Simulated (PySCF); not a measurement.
ClRb, charge -1, doublet, at a GFN2-xTB geometry (which makes the Rb–Cl bond far too long here, so the values are those of a stretched ion, not of its equilibrium shape) (a state made from the parent by changing its charge; the spin is typed, not shown lowest) (core potentials on Rb).

The PySCF input:
```python
from pyscf import gto, scf, dft

mol = gto.Mole()
mol.atom = '''
    Rb   -0.000000   -0.000000   -1.237341
    Cl    0.000000    0.000000    2.693035
'''
mol.basis = 'def2-tzvp'
mol.ecp = {'Rb': 'def2-tzvp'}
mol.charge = -1
mol.spin = 1
mol.verbose = 4
mol.build()

mf = dft.UKS(mol)
mf.xc = 'wb97x_v'
mf.kernel()
```

What does this run give for the nuclear repulsion energy, Mulliken (on the basis functions themselves) charges in atom order, total energy, <S^2>, HOMO energy?


```json
{
  "nuclear_repulsion_energy": "20.5996 Eh",
  "Mulliken (on the basis functions themselves) charges in atom order": "Rb1 -0.18, Cl2 -0.82",
  "total_energy": "-968.621729 Ry",
  "<S^2>": "0.750",
  "HOMO energy": "-1.04 eV"
}
```

These values belong to the state on which the SCF converged, which isn't shown to be the lowest.
